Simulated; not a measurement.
All-electron atom: Al+ in [Ne] 3s1.75 4s0.25 (fractional occupations, a model configuration).

Calculated with a radial shooting solver on a logarithmic mesh with Libxc functionals: non-relativistic Kohn-Sham, PBE, spin-unpolarised, spherical densities, point nucleus.

Energy parts (hartree):
total: -241.91147
kinetic: 241.53794
electron-nucleus: -573.63501
Hartree: 108.34137
exchange-correlation: -18.15577

Orbitals (lengths in bohr, moments of r in powers of bohr; <r^-3> diverges for s and p1/2):
| orbital | occ. | eigenvalue (hartree) | <r^-3> | <r^4> |
|---|---|---|---|---|
| 1s | 2 | -55.78074 | - | 0.0009906 |
| 2s | 2 | -4.32498 | - | 0.4185 |
| 2p | 6 | -2.92773 | 35.55 | 0.4885 |
| 3s | 1.75 | -0.58011 | - | 66.14 |
| 4s | 0.25 | -0.16644 | - | 2780 |

The highest occupied level is 4s at -4.529 eV. Summed over all electrons, <r^2> = 25.78 bohr^2, which gives a Langevin (diamagnetic) susceptibility term of -20.4 x 10^-6 cm^3/mol.

Time and hardware: the run behind this took 0.06 s on one thread (processor not recorded).
